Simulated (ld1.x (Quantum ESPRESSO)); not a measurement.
# Logarithmic derivatives: arsenic (As), RRKJ

- Element: As (Z = 33)
- Generator: ld1.x (Quantum ESPRESSO) 7.5
- Type: norm-conserving RRKJ (Kleinman–Bylander form)
- Functional: PW91
- Relativity: scalar-relativistic
- Frozen core: [Ar] 3d10
- Valence charge: 5
- Reference configuration: 4s2 4p3
- Partial waves: 4p (bound): rc 1.45 bohr; 4s (bound): rc 1.30 bohr
- Local potential: the s channel
- Core correction: a·sin(br)/r model core, default radius (core density twice the valence density)

The phase is arctan(r·u′/u) with u = r·R(r), unwrapped; energies in Ry, scanned from -3 to 5 Ry. A pole is an energy at which the radial function vanishes at the test radius. The pseudo phase is shifted by a multiple of π to meet the all-electron one at the reference energy, and phase errors are pseudo minus all-electron; the curves can meet again beyond the range given. Levels narrower than the energy grid can be missing from the lists of poles.

```json
{"channel": "s", "radius (bohr)": "1.60", "reference energy (Ry)": "-1.07", "poles, all-electron": "none", "poles, pseudo": "4.02", "unbroken range about the reference energy with phases within 0.05 rad": "below 3.5", "phase error 1 Ry above the reference energy (rad)": "-0.010"}
{"channel": "p", "radius (bohr)": "1.60", "reference energy (Ry)": "-0.39", "poles, all-electron": "none", "poles, pseudo": "none", "unbroken range about the reference energy with phases within 0.05 rad": "the whole range", "phase error 1 Ry above the reference energy (rad)": "+0.012"}
```

Note: ghost state, extra bound levels that the all-electron valence spectrum of the same l lacks: p at -462.0 eV. A true bound ghost makes a file unfit for plane-wave use.

Phases in the s channel:

```csv
E (Ry),all-electron,pseudo
-3.00,0.964,0.957
-2.76,0.913,0.906
-2.52,0.851,0.844
-2.28,0.775,0.770
-2.04,0.683,0.678
-1.80,0.568,0.565
-1.56,0.427,0.425
-1.32,0.257,0.256
-1.08,0.059,0.059
-0.84,-0.154,-0.155
-0.60,-0.366,-0.369
-0.36,-0.560,-0.565
-0.12,-0.725,-0.734
0.12,-0.861,-0.873
0.36,-0.971,-0.986
0.60,-1.061,-1.078
0.84,-1.134,-1.153
1.08,-1.194,-1.216
1.32,-1.244,-1.268
1.56,-1.286,-1.313
1.80,-1.323,-1.351
2.04,-1.354,-1.385
2.28,-1.382,-1.414
2.52,-1.406,-1.441
2.76,-1.427,-1.466
3.00,-1.447,-1.488
3.24,-1.464,-1.509
3.48,-1.480,-1.529
3.72,-1.495,-1.548
3.96,-1.508,-1.566
4.20,-1.521,-1.584
4.44,-1.532,-1.603
4.68,-1.543,-1.621
4.92,-1.554,-1.640
```

Run time: the run behind this needed 1.9 s of wall time on one thread (processor not recorded).
